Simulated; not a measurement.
The numbers below are computed, except where a source is named.
All-electron atom: Ra XLI in [Kr] 4d10 4f2. Code: a radial shooting solver on a logarithmic mesh with Libxc functionals. Model: Dirac Kohn-Sham, PBEsol, spin-unpolarised, spherical densities, finite nucleus; open shells fill j = l - 1/2 first; Fermi nuclear charge, rms radius 5.7211 fm.

Spin-orbit splittings of the eigenvalues, e(l+1/2) - e(l-1/2), with zeta = 2 splitting/(2l+1) and mean radii in bohr:

shell  occ.  splitting (eV)  zeta (eV)  <r> j=l-1/2  <r> j=l+1/2
2p        6               ?          ?      0.04922      0.05891
3p        6           707.8      471.9       0.1473       0.1643
3d       10           146.9      58.78       0.1421       0.1472
4p        6           210.5      140.4       0.3225       0.3505
4d       10           42.37      16.95       0.3405       0.3484
4f        2           12.32      3.519       0.3210       0.3244
5p        0           81.95      54.63       0.5882       0.6260

Estimate the 2p splitting.

Answer. 3073 eV (zeta = 2049 eV).

The run behind this took 0.15 s (wall time) on one thread (processor not recorded).
